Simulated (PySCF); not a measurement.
A PySCF script (with the pyscf-properties extension) for the NMR shieldings of SMILES CN[SiH2][NH][GeH2][CH3], C₂H₁₂GeN₂Si, on a GFN2-xTB geometry:

```python
import basis_set_exchange as bse
import numpy as np
from pyscf import gto, dft
from pyscf.prop import nmr

atoms = """
C    -3.362785   -0.137792    0.716651
N    -2.171800    0.499131    0.219642
Si   -0.687768   -0.355190    0.100456
N     0.420406    0.820512   -0.510676
Ge    2.148471    0.414350   -0.889570
C     3.099776   -0.397289    0.632890
H    -3.089502   -0.783874    1.547326
H    -3.862723   -0.753632   -0.039758
H    -4.072092    0.611270    1.074412
H    -2.384841    1.155260   -0.517231
H    -0.406857   -0.826964    1.466895
H    -0.621496   -1.492989   -0.828964
H     0.260280    1.755501   -0.170381
H     2.781768    1.706333   -1.343567
H     2.100048   -0.533810   -2.055359
H     2.571668   -1.287520    0.965469
H     4.111111   -0.682253    0.356815
H     3.157577    0.295272    1.469016
"""
names = dict.fromkeys(["C", "N", "Si", "Ge", "H"], "pcSseg-1")
basis = {el: gto.basis.parse(bse.get_basis(n, elements=[el], fmt="nwchem")) for el, n in names.items()}
mol = gto.M(atom=atoms, basis=basis, charge=0, verbose=0)
mf = dft.RKS(mol, xc="PBE0")
mf.grids.level = 2
mf.grids.alignment = dft.numint.BLKSIZE   # the property module wants whole blocks of grid points
mf.conv_tol = 1e-9
mf.kernel()

calc = nmr.RKS(mf)   # GIAO
C = mf.mo_coeff
Co = C[:, mf.mo_occ > 0]
resp = mf.gen_response(singlet=True, hermi=2)
def vind(x):   # induced exchange potential for any number of trial vectors
    d = np.einsum("pi,xij,qj->xpq", C, 2 * x.reshape(-1, C.shape[1], Co.shape[1]), Co, optimize=True)
    return np.einsum("xpq,pi,qj->xij", resp(d - d.transpose(0, 2, 1)), C, Co, optimize=True).ravel()
mo1, _ = nmr.rhf.solve_mo1(calc, with_cphf=vind)
sigma = calc.kernel(mo1)
for i, s in enumerate(sigma):   # ppm
    print("%2d %-2s %9.2f" % (i, mol.atom_pure_symbol(i), np.trace(s) / 3))
```

Question: Give the expected output.

Answer: 
```
 0 C     156.93
 1 N     247.22
 2 Si    379.22
 3 N     258.96
 4 Ge   1406.36
 5 C     187.09
 6 H      29.09
 7 H      28.87
 8 H      28.84
 9 H      31.86
10 H      26.62
11 H      26.63
12 H      32.03
13 H      27.10
14 H      27.07
15 H      31.10
16 H      31.59
17 H      31.30
```

These numbers come from an equivalent density-fitted implementation of the same equations, which agrees with the script to about 0.01 ppm for H and up to a few tenths of a ppm for heavy atoms, so last digits may differ.

Relativistic effects, spin–orbit coupling among them, are left out; they matter for Ge and for the light atoms bonded to it.

Size and cost of the density-fitted run: 193 basis functions, 58 s wall time on 1 thread of an Arm Neoverse N1, shared host; peak memory 0.8 GiB.
